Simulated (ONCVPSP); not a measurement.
# Building the ONCV potential for Ra (LDA (Perdew-Wang 92), fully relativistic).

ONCVPSP 4.0.1 was run on this input:

```
# ATOM AND REFERENCE CONFIGURATION
# atsym  z   nc   nv     iexc    psfile
  Ra 88.00   13    3  -001012      upf
#
#   n    l    f
    1    0    2.00
    2    0    2.00
    2    1    6.00
    3    0    2.00
    3    1    6.00
    3    2   10.00
    4    0    2.00
    4    1    6.00
    4    2   10.00
    4    3   14.00
    5    0    2.00
    5    1    6.00
    5    2   10.00
    6    0    2.00
    6    1    6.00
    7    0    2.00
#
# PSEUDOPOTENTIAL AND OPTIMIZATION
# lmax
    2
#
#   l,   rc,      ep,       ncon, nbas, qcut
    0    2.15    0.00    5    8    5.40
    1    1.95    0.00    4    7    4.20
    2    2.20    0.02    4    7    4.00
#
# LOCAL POTENTIAL
# lloc, lpopt,  rc(5),   dvloc0
    4    5    1.70    6.00
#
# VANDERBILT-KLEINMAN-BYLANDER PROJECTORs
# l, nproj, debl
    0    2    3.20
    1    2    3.30
    2    2    0.30
#
# MODEL CORE CHARGE
# icmod, fcfact, rcfact
    4    0.60    0.00
#
# LOG DERIVATIVE ANALYSIS
# epsh1, epsh2, depsh
   -3.00    5.00    0.02
#
# OUTPUT GRID
# rlmax, drl
    6.00    0.01
#
# TEST CONFIGURATIONS
# ncnf
    4
# nvcnf
#   n    l    f
    3
    6    0    2.00
    6    1    6.00
    7    0    1.00
#
    3
    6    0    2.00
    6    1    6.00
    7    0    0.00
#
    3
    6    0    2.00
    6    1    6.00
    7    0    1.50
#
    4
    6    0    2.00
    6    1    6.00
    7    0    0.00
    6    2    1.00
#
```

Command:

```bash
oncvpspr.x < Ra.dat > Ra.out
```

The program printed (shortened: citation, most of the input echo, consistency checks and plot data are left out):

```
ONCVPSP  (Optimized Norm-Conservinng Vanderbilt PSeudopotential)
relativistic version 4.0.1

#   n    l    f        energy (Ha)
    1    0    2.00    -3.8198992D+03
    2    0    2.00    -7.0131626D+02
    2    1    6.00    -5.6237086D+02    -6.7531912D+02
    3    0    2.00    -1.7390698D+02
    3    1    6.00    -1.3640250D+02    -1.6210956D+02
    3    2   10.00    -1.1206572D+02    -1.1739795D+02
    4    0    2.00    -4.2620611D+01
    4    1    6.00    -3.0833626D+01    -3.7387801D+01
    4    2   10.00    -2.1188913D+01    -2.2405954D+01
    4    3   14.00    -9.8422565D+00    -1.0144880D+01
    5    0    2.00    -8.8717934D+00
    5    1    6.00    -5.4741407D+00    -6.9221272D+00
    5    2   10.00    -2.4469188D+00    -2.6519087D+00
    6    0    2.00    -1.2846352D+00
    6    1    6.00    -5.5880244D-01    -7.6824337D-01
    7    0    2.00    -1.2561115D-01

Reference configufation results
  iterations    22
  all-electron total energy (Ha)   -2.50373861D+04

Begin loop to  construct optimized pseudo wave functions
and semi-local pseudopoentials for all angular momenta

Calculating optimized projector #   1

 for l=   0

    Fraction of norm inside rc  0.826710
    Optimizing pswf for qcut=   5.40 a_B^-1,  ecut=  14.60 Ha
    Residual kinetic energy error=  8.71D-05 Ha
 ERROR pspot:  first pseudo wave function has node,          program will stop
 ERROR pspot: try changing psp parameters for this l
```

The run stopped because the optimised pseudo-wave of the first projector has a node, so the radial equation cannot be inverted for a potential.

The run took about 0.29 s on one core of a shared server CPU.
